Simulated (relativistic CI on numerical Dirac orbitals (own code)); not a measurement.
# Radial parameters of Np LXX

These numbers are calculated, not measured: Dirac-Coulomb-Breit CI, KLI orbitals optimised for each configuration, model QED (radiative potential, 1s self-energy scaled to tabulated hydrogen-like ionisation energies), unscaled Slater integrals (own radial code, finite nucleus).

Slater integrals F^k, G^k are unscaled and averaged over j, outside the closed core [Ne]; ζ comes from projecting the Hamiltonian with its Breit term on Σ l·s of the shell.

- 3s2.3p6.3d6: F^2(3d,3d) = 793610, F^4(3d,3d) = 512650, ζ(3d) = 670800 cm⁻¹; <r>(3d) = 0.1287, <r^2>(3d) = 0.01918 (bohr units).
- 3s2.3p5.3d7: ζ(3p) = 5.4469e+06, F^2(3d,3d) = 792850, F^4(3d,3d) = 512140, F^2(3p,3d) = 689560, G^1(3p,3d) = 733440, G^3(3p,3d) = 488560, ζ(3d) = 667040 cm⁻¹; <r>(3p) = 0.1417, <r^2>(3p) = 0.02341, <r>(3d) = 0.1288, <r^2>(3d) = 0.01921 (bohr units).
- 3s2.3p4.3d8: F^2(3p,3p) = 678880, ζ(3p) = 5.4457e+06, F^2(3d,3d) = 792070, F^4(3d,3d) = 511600, F^2(3p,3d) = 689210, G^1(3p,3d) = 733490, G^3(3p,3d) = 488470, ζ(3d) = 663290 cm⁻¹; <r>(3p) = 0.1417, <r^2>(3p) = 0.02343, <r>(3d) = 0.1289, <r^2>(3d) = 0.01925 (bohr units).

Question: Give the Racah parameters of the d shell in 3s2.3p6.3d6.

Answer: B = F²/49 − 5F⁴/441 = 10384 cm⁻¹ and C = 35F⁴/441 = 40687 cm⁻¹.

Averages of the first 10 configurations, taken without configuration mixing, which lowers the lowest level and can move excited configurations by several eV; other configurations of the list can lie among them:

| Configuration | Parity | States | Average energy above the lowest level (eV) |
| --- | --- | --- | --- |
| 3s2.3p6.3d6 | even | 210 | 345.8 |
| 3s2.3p5.3d7 | odd | 720 | 1276.3 |
| 3s2.3p4.3d8 | even | 675 | 2217.9 |
| 3s.3p6.3d7 | even | 240 | 2292.7 |
| 3p6.3d8 | even | 45 | 4254.7 |
| 3s.3p5.3d8 | odd | 540 | 3220.9 |
| 3s2.3p6.3d5.4s | even | 504 | 3460.6 |
| 3s2.3p6.3d5.4p | odd | 1512 | 3849.7 |
| 3s2.3p4.3d7.4s | even | 3600 | 5307.7 |
| 3s2.3p6.3d5.4d | even | 2520 | 4212.1 |

Run time: the run behind this took 2.4 s of wall time on one thread (processor not recorded).
